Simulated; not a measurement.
Species: SiN, charge 0, doublet. SiN (SMILES N#[Si], doublet).
B3LYP-D3(BJ)/def2-TZVP minimum from the program:
```
Si
N 1 1.5675
```
Charge 0, spin multiplicity 2.

Wanted: atomisation energy (electronic, to ground-state atoms), in kJ/mol. UHF or UKS for unpaired electrons; spin-orbit terms are left out. CBS(X,Y): correlation extrapolated as X^-3, Hartree-Fock from the larger set (Q,5: extrapolated as (X+1)exp(-9√X)). A bracket is a step between two methods taken in the basis named. The functionals are non-relativistic, so their differences from the composite hold any scalar relativity. Double hybrids freeze cores in their MP2 part. 'core' is core correlation in cc-pwCVTZ (1s frozen past Ne), 'X2C' scalar relativity in cc-pVTZ-DK, both at CCSD(T). The UHF reference of NSi (N#[Si], doublet) is spin-contaminated (<S^2> up to 0.45 over the pure value in the sets run).

CCSD(T)/CBS(cc-pV(Q+d)Z,cc-pV(5+d)Z) + [CCSDT(Q) - CCSD(T)]/cc-pV(Q+d)Z + [CCSDTQ - CCSDT(Q)]/cc-pV(D+d)Z + core + X2C gives 457.3 kJ/mol.

**Question.** What does PBE/def2-TZVPD give here, and how do the other levels compare?

**Answer.** PBE gives 498.3 kJ/mol, 41.0 kJ/mol above it. Differences of the others: B3LYP/def2-TZVPD -5.0; PBE0/def2-TZVPD -26.5; wB97M-V/def2-TZVPD -10.5; B2PLYP/def2-TZVPD -24.9; CCSD(T)/CBS(cc-pV(Q+d)Z,cc-pV(5+d)Z) + core + X2C -10.1 kJ/mol.
